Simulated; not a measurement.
Program: an electronic-structure code. Geometries: PBE0-D4/def2-TZVP. ΔE: electronic, gas phase. CBS: MP2 limit from def2 TZ/QZ plus the TZ coupled-cluster correction, frozen cores. This one scheme is used for every species. One conformer a species, not always the lowest.

Consider the substitution at a C–Al bond: `[BH2][Al]([CH2]F)[O]C` + `OBF` → `FBOCF` + `[BH2][AlH][O]C`.

`[BH2][Al]([CH2]F)[O]C`:

Cartesian coordinates in Å:
```
B 0.721 2.632 0.025
Al 0.063 0.614 0.118
C -1.305 -0.052 1.405
F -1.539 -1.425 1.240
O 0.763 -0.458 -0.975
C 0.691 -1.814 -1.311
H 0.194 3.455 -0.671
H 1.644 3.044 0.670
H -1.005 0.106 2.450
H -2.269 0.461 1.290
H 1.673 -2.283 -1.185
H 0.401 -1.923 -2.361
H -0.033 -2.356 -0.694
```

`OBF`:

Cartesian coordinates in Å:
```
O -0.288 0.184 -0.944
B 0.100 -0.320 0.240
F 0.316 0.488 1.276
H -0.382 1.143 -0.940
H 0.254 -1.495 0.368
```

`FBOCF`:

```xyz
8

F     2.031    1.381   -0.669
B     1.223    0.491   -0.130
O    -0.101    0.637   -0.361
C    -1.008   -0.294    0.120
F    -1.240   -1.234   -0.842
H     1.664   -0.390    0.549
H    -0.623   -0.811    1.006
H    -1.947    0.220    0.327
```

`[BH2][AlH][O]C`:

Z-matrix (Å, degrees):
```
C
O 1 1.395
H 1 1.099 2 112.9
H 1 1.095 2 110.2 3 120.6
H 1 1.095 2 110.3 3 -120.6
Al 2 1.693 1 134.4 3 0.3
B 6 2.129 2 120.5 1 0.1
H 6 1.586 2 114.6 1 -179.9
H 7 1.200 6 122.9 2 91.0
H 7 1.200 6 122.9 2 -90.4
```

| species | CCSD/CBS(def2) energy (Eh) |
| --- | --- |
| `[BH2][Al]([CH2]F)[O]C` | -522.03639 |
| `OBF` | -201.05553 |
| `FBOCF` | -339.47062 |
| `[BH2][AlH][O]C` | -383.60626 |

(1) Work out ΔE.

Largest T1 diagnostic among the species: 0.013.

## Answers

(1) ΔE = (-339.47062) + (-383.60626) − (-522.03639) − (-201.05553) = 0.01504 Eh = +39.5 kJ/mol. CCSD(T)/CBS gives +40.3 kJ/mol.

From PBE to PBE0 (25 % exact exchange), in def2-TZVPP and without D4, ΔE moves by −3.0 kJ/mol. In def2-TZVPP, CCSD(T) changes the Hartree–Fock value by +15.4 kJ/mol (the triples alone add +0.8 kJ/mol) and MP2 changes it by +19.2 kJ/mol.

Wall times of runs on species here (5 to 13 atoms): PBE0-D4/def2-TZVPP single point (4 runs), 1.6 to 4.8 s each on 2 to 4 threads; PBE0-D4/def2-TZVP relaxation (4 runs), 15 to 75 s each on 2 to 4 threads; CCSD(T)/def2-TZVPP single point (4 runs), 9.5 s to 18 min each on 2 to 4 threads; PBE0-D4/def2-TZVP vibrational analysis (3 runs), 33 s to 2.9 min each on 2 threads. They ran on Arm Neoverse N1 or Arm Neoverse V1 (where recorded). Some hosts were shared, so the times are rough. The program was a development build.
